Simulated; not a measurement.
Isoelectronic series with 30 electrons, each ion in its NIST ground configuration. Calculated with a radial shooting solver on a logarithmic mesh with Libxc functionals: scalar-relativistic Kohn-Sham, LDA (Slater exchange, Perdew-Wang correlation), spin-polarised, spherical densities, finite nucleus; Fermi nuclear charge, rms radius of each element as measured or else 0.836 A^(1/3) + 0.57 fm. Total energies (hartree) and mean radii <r> (bohr):

ion	configuration	E (hartree)	4s	3d	3p	3s
Zn	[Ar] 3d10 4s2	-1793.31147	2.630	0.9119	0.7141	0.6823
As3+	[Ar] 3d10 4s2	-2255.69854	1.737	0.6725	0.6173	0.5992
Kr6+	[Ar] 3d10 4s2	-2776.95285	1.360	0.5479	0.5389	0.5300
Mo12+	[Ar] 3d10 4s2	-3997.56893	0.9735	0.4075	0.4268	0.4266
Rh15+	[Ar] 3d10 4s2	-4698.27050	0.8560	0.3625	0.3861	0.3877
Cd18+	[Ar] 3d10 4s2	-5460.35421	0.7645	0.3268	0.3522	0.3549
Sb21+	[Ar] 3d10 4s2	-6284.81176	0.6909	0.2976	0.3236	0.3268
Xe24+	[Ar] 3d10 4s2	-7172.74419	0.6301	0.2734	0.2991	0.3025
La27+	[Ar] 3d10 4s2	-8125.3866	0.5789	0.2528	0.2780	0.2812
Nd30+	[Ar] 3d10 4s2	-9144.1000	0.5352	0.2351	0.2595	0.2625
Eu33+	[Ar] 3d10 4s2	-10230.3519	0.4972	0.2198	0.2432	0.2459
Dy36+	[Ar] 3d10 4s2	-11385.8484	0.4640	0.2063	0.2287	0.2309
Tm39+	[Ar] 3d10 4s2	-12612.4580	0.4346	0.1943	0.2157	0.2175
Hf42+	[Ar] 3d10 4s2	-13912.1161	0.4084	0.1837	0.2041	0.2053
Re45+	[Ar] 3d10 4s2	-15287.1947	0.3849	0.1741	0.1935	0.1941
Pt48+	[Ar] 3d10 4s2	-16740.1146	0.3635	0.1655	0.1839	0.1839
Tl51+	[Ar] 3d10 4s2	-18273.6955	0.3441	0.1576	0.1751	0.1745
Po54+	[Ar] 3d10 4s2	-19890.9637	0.3263	0.1504	0.1670	0.1658
Fr57+	[Ar] 3d10 4s2	-21595.3056	0.3100	0.1439	0.1596	0.1577
Th60+	[Ar] 3d10 4s2	-23390.8086	0.2948	0.1378	0.1527	0.1501
Np63+	[Ar] 3d10 4s2	-25282.3928	0.2808	0.1323	0.1463	0.1430

Time and hardware: 21 timed runs behind this took 0.11 to 0.13 s of wall time each (median 0.12 s), on one thread (processor not recorded).
